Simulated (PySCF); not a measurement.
C7H13P.
Numbering: `[CH3:1][CH2:2][C:3]1=[CH:4][P:5]([CH3:6])[CH2:7][CH2:8]1`

Definitions: NICS(0) = −σiso at the ring centroid; NICS(1) = −σiso and NICS(1)zz = −σzz at ±1 Å along the ring normal z. Level: GIAO PBE0/pcSseg-1 (PySCF, non-relativistic, gas phase) on the GFN2-xTB geometry, one conformer.

Ring bond lengths (Å), with Mayer bond orders in brackets: C3–C4 1.329 (1.83), C4–P5 1.822 (0.96), P5–C7 1.870 (0.97), C7–C8 1.530 (1.01), C8–C3 1.506 (1.03).

Problem. What do the NICS probes read (ppm)?

Solution. 
```
          ring                                                     type  NICS(0)  NICS(1), two faces  NICS(1)zz, two faces  rms pucker (Å)  centre to ring atoms, mean (Å)
C3–C4–P5–C7–C8  5-membered ring with P; formal bonds 1 double, 4 single     -2.4         -2.2 / -4.1           -1.5 / -3.8            0.10                            1.36
```

Problem. What do they say, and how far can they be read as aromaticity?

Solution. 
- C3–C4–P5–C7–C8: mean NICS(1)zz -2.7 ppm, near zero. C7, C8 have four or more neighbours; no verdict on aromaticity is drawn.

Problem. What field does 7.05 T along the ring normal induce along that normal at the first NICS(1) probe listed for ring C3–C4–P5–C7–C8, 1 Å off the ring?

Solution. NICSzz × B0 = -1.5 ppm × 7.05 T = -11 μT, against the applied field.

Problem. What are the shieldings of the ring atoms and their hydrogens in the same run (means over atoms taken as equivalent)?

Solution. 
```tsv
atoms	environment	σ isotropic (ppm)
C3	fully substituted alkene carbon	21.1
C4	alkene CH carbon	56.4
P5	phosphine phosphorus	344.6
C7	sp3 carbon bound to phosphorus	158.4
C8	allylic carbon	145.5
H on C4	vinylic hydrogen	25.79
H on C7 (×2)	methylene hydrogen	29.91
H on C8 (×2)	methylene hydrogen	29.01
```

Cost: the PBE0/pcSseg-1 NMR shielding run behind this (21 atoms in its input) needed 29 s (wall time) on one thread of Arm Neoverse V2, with a peak memory of 1 GiB. The host was shared, so the time is rough.
